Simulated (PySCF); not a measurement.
Cost against size for one kind of job: GIAO PBE0/pcSseg-1 NMR shielding, non-relativistic, gas phase in PySCF 2.14.0, density-fitted response routines; work: shieldings, charges and field gradients. Hardware: one thread of an Arm Neoverse N1 (shared host). Other jobs ran on the host; a repeat could differ by tens of per cent or more. Peak memory is the resident size of the whole Python process, interpreter and libraries included.

| species (SMILES) | atoms | electrons | basis functions | SCF cycles | wall time | peak memory |
| --- | --- | --- | --- | --- | --- | --- |
| [CH3][Ge]([CH3])([CH3])[SiH3] | 17 | 76 | 176 | 10 | 45 s | 0.84 GiB |
| [SiH3]CC[CH2][GeH3] | 17 | 76 | 176 | 11 | 48 s | 0.96 GiB |
| O=CC(=O)[SiH2]S[SiH2]O | 14 | 86 | 187 | 15 | 63 s | 0.84 GiB |
| CC#CBCB(F)Br | 14 | 84 | 190 | 12 | 55 s | 0.90 GiB |
| C=C[Se][SiH2]N([SiH3])[SiH3] | 18 | 106 | 219 | 12 | 87 s | 1.1 GiB |
| CB(C)C[C@@](C)([SiH3])Cl | 22 | 80 | 220 | 12 | ? | ? |
| C[SiH2][C@H](C)[SiH2]C[SiH3] | 23 | 82 | 220 | 12 | 83 s | 1.1 GiB |
| CO[C@@H](C)[C@H](C)B(N)N | 24 | 72 | 228 | 14 | 95 s | 1.1 GiB |
| C[NH][GeH2][O][CH2][GeH2][C]#N | 18 | 114 | 234 | 13 | 1.7 min | 1.1 GiB |
| COC(=O)CC[SiH2]C(Cl)Cl | 20 | 104 | 241 | 14 | 1.8 min | 1.1 GiB |
| CC(=O)/C=[CH]/[Ge@H]([CH3])[O][SiH3] | 21 | 104 | 244 | 13 | 1.9 min | 1.2 GiB |

**Question.** Estimate the withheld figures.

**Answer.** `CB(C)C[C@@](C)([SiH3])Cl`: 87 s, 1.1 GiB.
